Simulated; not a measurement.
Species: BiBr (charge 0, triplet). 
Coordinates optimised at B3LYP-D3(BJ)/def2-TZVP:
SMILES: [Bi][Br]
```xyz
2

Bi     0.0000     0.0000    -0.7739
Br     0.0000     0.0000     1.8353
```
Charge 0, spin multiplicity 3.

Basis-set convergence of Hartree-Fock and CCSD correlation energies (hartree) with the program. Cores are frozen in MP2, double hybrids, RPA and coupled cluster. Open shells: UHF or UKS. Spin-orbit coupling is left out. The frozen core is the preceding noble-gas configuration, with the filled d and f shells of earlier blocks. Past Kr the def2 sets carry scalar-relativistic core potentials.

```json
[
 {"basis": "def2-SVPD", "functions": "73", "E(HF)": "-2785.72293", "E(corr, CCSD)": "-0.19507"},
 {"basis": "def2-TZVPPD", "functions": "113", "E(HF)": "-2786.04197", "E(corr, CCSD)": "-0.24972"},
 {"basis": "def2-QZVPPD", "functions": "186", "E(HF)": "-2786.09231", "E(corr, CCSD)": "-0.27221"}
]
```

Problem. Extrapolate the correlation energy of the two largest sets (X = 3 and 4) as X^-3.

Solution. E(corr) = (64·(-0.27221) - 27·(-0.24972))/37 = -0.2886 Eh, an estimate of the basis-set limit. The largest set recovers 94.3 % of it.
